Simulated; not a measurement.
Mean bond length (Å) of eight silicon and germanium compounds: PBE-D3(BJ) beside PBE0-D3(BJ), computed with an electronic-structure code for isolated molecules in the bases named; differences from unrounded values. The eight are the first of their class met in an unordered collection, after screening for sound electronic states; none was chosen by its value. Each level has its own optimised geometry.

```tsv
molecule	basis	PBE0-D3(BJ)	PBE-D3(BJ)	difference
Si(H)(OH)2(SeH) (H₄O₂SeSi), SMILES O[SiH](O)[SeH]	def2-SVP	1.496	1.511	0.015
H₄S₃Si, SMILES S[SiH](S)S	def2-SVP	1.709	1.723	0.014
C2H5ClFNSi, SMILES C(/[Si@H](F)Cl)=N\C	def2-SVP	1.415	1.427	0.011
C₄H₁₀OSi, SMILES OC[C@H]1CC[SiH2]1	def2-SVP	1.344	1.354	0.010
C2H8FNSi, SMILES C[C@@H](N)[SiH2]F	def2-SVP	1.328	1.338	0.010
C3H6FNSi, SMILES NC(F)=C=C[SiH3]	def2-SVP	1.350	1.361	0.011
C3H7NSi2, SMILES C1=C([SiH3])C=N[SiH2]1	def2-SVP	1.488	1.499	0.011
C2H4ClFSi2, SMILES F[SiH2]C#C[SiH2]Cl	def2-SVP	1.612	1.624	0.011
```

PBE-D3(BJ) lies below PBE0-D3(BJ) in 0 and above it in 8 of the eight; the mean signed difference is 0.012 and the largest 0.015 Å.
